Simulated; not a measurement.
```yaml
crystal:
  periodic: [false, false, false]
  atoms:
    - {symbol: C, position_ang: [-2.216988, -0.353147, -1.666491]}
    - {symbol: C, position_ang: [-0.507627, -0.514507, -3.504773]}
    - {symbol: C, position_ang: [-0.457301, -2.113305, -1.564450]}
    - {symbol: O, position_ang: [-0.407478, -0.213781, -0.047991]}
    - {symbol: C, position_ang: [1.332723, -0.331944, -1.767349]}
    - {symbol: C, position_ang: [-0.642994, -0.674519, 3.913002]}
    - {symbol: C, position_ang: [1.685691, -0.615222, 2.769971]}
    - {symbol: C, position_ang: [-0.425183, 1.424574, -1.870949]}
    - {symbol: C, position_ang: [1.614043, 1.791647, -0.424315]}
    - {symbol: C, position_ang: [-0.652314, 1.626767, 2.753813]}
    - {symbol: C, position_ang: [-1.373303, -1.321779, -2.517256]}
    - {symbol: C, position_ang: [-1.264166, 0.572370, -0.894715]}
    - {symbol: C, position_ang: [-1.405234, 0.378853, 3.061363]}
    - {symbol: C, position_ang: [0.411850, 0.450430, -2.734195]}
    - {symbol: C, position_ang: [0.423941, -1.116148, -0.797130]}
    - {symbol: C, position_ang: [2.301361, 0.616243, -1.033369]}
    - {symbol: C, position_ang: [0.465276, -1.442575, 3.179558]}
    - {symbol: C, position_ang: [0.479615, 2.439144, -1.144797]}
    - {symbol: H, position_ang: [-2.895478, 0.250630, -2.305841]}
    - {symbol: H, position_ang: [-2.849027, -0.914327, -0.946992]}
    - {symbol: H, position_ang: [-1.157186, 0.058413, -4.201518]}
    - {symbol: H, position_ang: [0.104073, -1.203212, -4.127021]}
    - {symbol: H, position_ang: [-1.060427, -2.702262, -0.842275]}
    - {symbol: H, position_ang: [0.180558, -2.827596, -2.127166]}
    - {symbol: H, position_ang: [1.422973, 0.147888, 2.011176]}
    - {symbol: H, position_ang: [1.926766, -1.073832, -2.345105]}
    - {symbol: H, position_ang: [-1.388642, -1.409003, 4.289538]}
    - {symbol: H, position_ang: [-0.220434, -0.179018, 4.816756]}
    - {symbol: H, position_ang: [2.480147, -1.260400, 2.338767]}
    - {symbol: H, position_ang: [2.125767, -0.086245, 3.641630]}
    - {symbol: H, position_ang: [-1.132841, 1.979981, -2.524970]}
    - {symbol: H, position_ang: [2.074431, 2.302936, 0.435407]}
    - {symbol: H, position_ang: [-0.182205, 1.781320, 1.771284]}
    - {symbol: H, position_ang: [-0.425306, 2.349416, 3.555627]}
    - {symbol: H, position_ang: [-2.036328, -2.016800, -3.074515]}
    - {symbol: H, position_ang: [-1.824989, 1.229295, -0.196787]}
    - {symbol: H, position_ang: [-1.723025, -0.110217, 2.116556]}
    - {symbol: H, position_ang: [-2.332844, 0.637342, 3.625065]}
    - {symbol: H, position_ang: [1.034928, 1.031941, -3.449747]}
    - {symbol: H, position_ang: [1.038697, -1.635988, -0.033067]}
    - {symbol: H, position_ang: [2.878934, 0.056152, -0.266240]}
    - {symbol: H, position_ang: [3.063696, 0.957132, -1.784441]}
    - {symbol: H, position_ang: [0.026611, -1.923109, 2.276654]}
    - {symbol: H, position_ang: [0.796464, -2.277609, 3.836349]}
    - {symbol: H, position_ang: [-0.124628, 3.065496, -0.452624]}
    - {symbol: H, position_ang: [0.866998, 3.152375, -1.921326]}
basis:
  gaussian: {orbitals: "6-31++G**", fitting: {mean_field: def2-universal-jkfit}}
magnetization: {spin_polarized: true, initial_magnetization: 2}
hamiltonian: {xc: {name: LC-wPBE}}
outputs: {forces: true}
output: {forces: true}
```

```sh
$ dft run in.yaml --threads 2 --pin off --events-out ev --progress --plain --max-ram 22528MiB --backend cuda --devices 0, --max-vram 18GiB
```

Task: Predict how the program answers.

Result: The input was rejected before any iteration. The input holds a key that doesn't belong there.
```
Error: YAML parse error: error: line 54 column 1: unknown field `outputs`, expected one of crystal, accuracy, basis, kpoints, hamiltonian, magnetization, projection, total_charge, correlation, batch, efield, external_charges, scf, relax, neb, saddle, md, ramp, phonons, dielectric, real_time, elastic, magnetic_configurations, gw, evaluate, workflow, output, checkpoint, execution
52 | magnetization: {spin_polarized: true, initial_magnetization: 2}
53 | hamiltonian: {xc: {name: LC-wPBE}}
54 | outputs: {forces: true}
55 | output: {forces: true}
```

Timing: the run behind this (46 atoms in its input) lasted 0.05 s of wall time on one NVIDIA H100 GPU, with 2 threads of AMD EPYC 7R13. The host and GPU were shared, and the program was a development build.
